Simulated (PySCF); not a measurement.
Two-dimensional NMR puzzle

Compound of formula C₇H₁₅NSi. Correlations simulated from computed shifts and the bond graph:

HSQC (one-bond C–H):
```csv
δH,δC
6.41,144.2
5.39,118.5
5.17,118.5
4.20,90.4
4.04,90.4
3.43,63.4
1.86,25.3
1.26,22.1
```

COSY cross peaks (H two or three bonds apart, from the bond graph; peaks can be absent where the dihedral angle is near 90°):
```csv
δH,δH
6.41,4.20
6.41,4.04
5.39,5.17
4.20,4.04
3.43,1.26
```

HMBC (two and three bonds, from the bond graph):
```csv
δH,δC
6.41,"90.4, 63.4"
5.39,"156.9, 63.4, 25.3"
5.17,"156.9, 63.4, 25.3"
4.73,"144.2, 63.4"
4.20,144.2
4.04,144.2
3.43,"156.9, 144.2, 118.5, 25.3, 22.1"
1.86,"156.9, 118.5, 63.4"
1.26,"156.9, 63.4"
```

Carbons without hydrogens: δ 156.9.

PySCF calculation with shieldings: GIAO PBE0/pcSseg-1 and coordinates at the GFN2-xTB level; a single conformation, non-relativistic Hamiltonian, fast rotation and ring inversion assumed for equivalent nuclei, no solvent.

Referencing at the same level of theory: TMS for ¹H (σ = 31.72 ppm) and ¹³C (σ = 186.93 ppm).

Exchangeable hydrogens are left out of these lists.

Question: Assemble the structure.

Answer: SMILES C=CN([SiH3])[C@H](C)C(=C)C.

Mapped SMILES: `[CH2:1]=[CH:2][N:3]([SiH3:4])[C@H:5]([CH3:6])[C:7](=[CH2:8])[CH3:9]`; H(Xn) means a hydrogen on atom n. Ha(C8) is cis to C5; Ha(C1) is cis to N3; Hb(C8) is trans to C5; Hb(C1) is trans to N3.

1. δC 156.9 is C7, a fully substituted alkene carbon.
2. δC 144.2 is C2, an alkene carbon bearing nitrogen (δH 6.41).
3. δC 118.5 is C8, a terminal =CH2 carbon (δH 5.39, 5.17).
4. δC 90.4 is C1, a β carbon of an enol-ether or enamine type C=C (δH 4.04, 4.20).
5. δC 63.4 is C5, an allylic sp3 CH bonded to N (δH 3.43).
6. δC 25.3 is C9, an allylic methyl carbon (δH 1.86).
7. δC 22.1 is C6, a methyl carbon (δH 1.26).
8. HMBC from δH 5.39 reaches the proton-free carbon C7.
9. HMBC from δH 5.17 reaches the proton-free carbon C7.
10. HMBC from δH 3.43 reaches the proton-free carbon C7.
11. HMBC from δH 1.86 reaches the proton-free carbon C7.
12. COSY links 6.41–4.20, 6.41–4.04, 5.39–5.17, 4.20–4.04, 3.43–1.26.

The shifts were computed for this structure.

Shifts are as computed. Against solution values, carbons near 30 ppm lie about +3 ppm off and those near 130 ppm about +5 ppm. Of 1211 compounds with measured shifts, 218 miss one by over three times the rms of a fit or turn the order of signals round; such compounds aren't used in these exercises.

Timing: the PBE0/pcSseg-1 NMR shielding run behind this (24 atoms in its input) took 97 s on one thread of Arm Neoverse V1, with a peak memory of 1.1 GiB. The host was shared with other jobs, which can slow a run.
